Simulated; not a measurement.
**Molecular dynamics of H20CO12**

input.yaml

```yaml
accuracy: low
crystal:
  lattice:
    - [7.15309, 0.0, 0.0]
    - [0.0, 7.15309, 0.0]
    - [0.0, 0.0, 7.15309]
  atoms:
    - { symbol: O, position: [0.30866562, 0.09290499, 0.11044761] }
    - { symbol: H, position: [0.20210824, 0.15831204, 0.04807872] }
    - { symbol: H, position: [0.28098493, -0.03848094, 0.09272657] }
    - { symbol: O, position: [0.17050241, 0.8388221, 0.70060368] }
    - { symbol: H, position: [0.22447467, 0.96428805, 0.68562984] }
    - { symbol: H, position: [0.2257255, 0.76268004, 0.60054984] }
    - { symbol: O, position: [0.39644139, 0.19276951, 0.64019739] }
    - { symbol: H, position: [0.40328315, 0.27179067, 0.75367085] }
    - { symbol: H, position: [0.51460986, 0.12537675, 0.63579158] }
    - { symbol: O, position: [0.3789675, 0.48955571, 0.88271218] }
    - { symbol: H, position: [0.44483378, 0.56397058, 0.97787029] }
    - { symbol: H, position: [0.35609886, 0.58001211, 0.78281017] }
    - { symbol: O, position: [0.33730426, 0.55994045, 0.45094733] }
    - { symbol: H, position: [0.4335073, 0.59940911, 0.36147953] }
    - { symbol: H, position: [0.3711087, 0.43124883, 0.48702819] }
    - { symbol: O, position: [0.8444025, 0.41447097, 0.41789907] }
    - { symbol: H, position: [0.81939484, 0.40997001, 0.55173188] }
    - { symbol: H, position: [0.98044728, 0.40933131, 0.40841413] }
    - { symbol: O, position: [0.68756779, 0.15793949, 0.14780407] }
    - { symbol: H, position: [0.55001305, 0.16600754, 0.1282402] }
    - { symbol: H, position: [0.71751785, 0.24611299, 0.24876976] }
    - { symbol: O, position: [0.94068783, 0.66844452, 0.97769322] }
    - { symbol: H, position: [1.00425242, 0.73766728, 0.87610904] }
    - { symbol: H, position: [0.99675758, 0.72028655, 1.0923921] }
    - { symbol: O, position: [1.00941078, 0.2580571, 0.93672012] }
    - { symbol: H, position: [0.88956228, 0.22243321, 0.9973747] }
    - { symbol: H, position: [1.01885269, 0.39433877, 0.95431495] }
    - { symbol: O, position: [0.58261358, 0.71409267, 0.13627434] }
    - { symbol: H, position: [0.70287467, 0.68589546, 0.07348562] }
    - { symbol: H, position: [0.5805535, 0.85048334, 0.13500198] }
    - { symbol: C, position: [0.84885703, 0.89552187, 0.44821263] }
    - { symbol: O, position: [0.72819357, 0.91081642, 0.55984249] }
    - { symbol: O, position: [0.96877277, 0.87944459, 0.33688735] }
basis:
  ecutwfc: 420.0
kpoints:
  mp_grid: { grid: [1, 1, 1] }
hamiltonian:
  xc: pbe
  dispersion: d3bj
scf:
  occupations: { method: fermi_dirac, width: 0.05 }
  lower_state_search: "off"
md:
  timestep: 0.5
  n_steps: 280
  ensemble: nvt_langevin
  temperature: 350.0
  initial_velocities: maxwell_boltzmann
  seed: 895278
  friction: 0.02
```

Run as:

```bash
$ dft run input.yaml --threads 1 --pin off --max-ram 3072MiB --backend cpu --events-out ev --progress --plain --runs-dir out
```

It starts from a partly relaxed structure (largest force component 0.79 eV/Å).

Output, in part (step lines):

```
md step     0: t =     0.00 fs  T =   339.4 K  F+E_penalty+E_count = -7381.98408049 eV  E_kin = 1.447712 eV  (9 SCF iters)
md step     1: t =     0.50 fs  T =   326.5 K  F+E_penalty+E_count = -7381.96819131 eV  E_kin = 1.392704 eV  (8 SCF iters)
md step     2: t =     1.00 fs  T =   298.4 K  F+E_penalty+E_count = -7381.89638427 eV  E_kin = 1.272690 eV  (8 SCF iters)
md step     3: t =     1.50 fs  T =   276.2 K  F+E_penalty+E_count = -7381.79550727 eV  E_kin = 1.178145 eV  (8 SCF iters)
md step     4: t =     2.00 fs  T =   265.5 K  F+E_penalty+E_count = -7381.69202416 eV  E_kin = 1.132682 eV  (8 SCF iters)
md step     5: t =     2.50 fs  T =   238.5 K  F+E_penalty+E_count = -7381.60917218 eV  E_kin = 1.017242 eV  (6 SCF iters)
md step     6: t =     3.00 fs  T =   231.0 K  F+E_penalty+E_count = -7381.55840222 eV  E_kin = 0.985473 eV  (6 SCF iters)
md step     7: t =     3.50 fs  T =   232.6 K  F+E_penalty+E_count = -7381.52897003 eV  E_kin = 0.992309 eV  (6 SCF iters)
[... lines left out ...]
```

The steps, from the saved trajectory:

| time (fs) | T (K) | potential energy less start (eV) |
| --- | --- | --- |
| 0.0 | 339 | 0.000 |
| 4.5 | 242 | 0.501 |
| 9.0 | 280 | 0.515 |
| 13.5 | 245 | 0.827 |
| 18.0 | 284 | 0.891 |
| 22.5 | 314 | 0.697 |
| 27.0 | 289 | 0.850 |
| 31.5 | 299 | 0.920 |
| 36.0 | 302 | 1.034 |
| 40.5 | 385 | 0.840 |
| 45.0 | 387 | 1.111 |
| 49.5 | 368 | 1.004 |
| 54.0 | 350 | 1.246 |
| 58.5 | 357 | 1.183 |
| 63.0 | 385 | 1.090 |
| 67.5 | 318 | 1.511 |
| 72.0 | 417 | 1.131 |
| 76.5 | 359 | 1.396 |
| 81.0 | 373 | 1.337 |
| 85.5 | 311 | 1.446 |
| 90.0 | 358 | 1.383 |
| 94.5 | 432 | 1.268 |
| 99.0 | 433 | 1.307 |
| 103.5 | 412 | 1.309 |
| 108.0 | 361 | 1.436 |
| 112.5 | 443 | 1.316 |
| 117.0 | 377 | 1.475 |
| 121.5 | 413 | 1.328 |
| 126.0 | 389 | 1.397 |
| 130.5 | 401 | 1.540 |
| 135.0 | 461 | 1.291 |
| 139.5 | 394 | 1.546 |

All steps were run. The mean temperature of the second half is 14 % above the set value. A run of 0.14 ps of so small a system gives no equilibrium averages. Limits of this set-up: coarse k mesh, low accuracy level.

Mean squared displacements from the first frame to the last, about the centre of mass: O 0.23 Å², H 0.50 Å², C 0.09 Å².

Last frame:

```xyz
33
Lattice="7.1531 0.0000 0.0000 0.0000 7.1531 0.0000 0.0000 0.0000 7.1531" Properties=species:S:1:pos:R:3
O 1.842 0.831 0.812
H 1.412 1.477 0.254
H 1.124 0.128 0.807
O 1.545 5.558 5.123
H 1.979 6.419 4.992
H 1.517 5.177 4.173
O 2.662 1.443 3.857
H 3.446 1.798 4.326
H 3.198 1.089 3.088
O 3.167 3.130 6.177
H 3.417 4.044 6.494
H 2.279 3.519 6.026
O 2.063 4.061 2.860
H 2.614 4.365 2.179
H 2.438 3.175 3.096
O 6.397 2.806 3.028
H 6.556 2.469 3.962
H 7.201 3.258 2.686
O 5.018 1.166 0.934
H 4.312 1.813 0.646
H 5.645 1.687 1.563
O 6.960 4.954 7.305
H 7.563 5.165 6.562
H 7.513 4.872 8.085
O 7.054 2.073 6.268
H 6.273 1.561 6.527
H 6.897 2.865 6.878
O 3.966 5.233 0.866
H 4.894 5.312 0.982
H 3.717 6.107 1.073
C 5.773 6.435 3.234
O 5.204 6.934 4.137
O 6.334 6.040 2.283
```

The run took 9.6 min on 1 thread of Arm Neoverse V1, with other jobs on the host, peak memory 0.39 GiB.
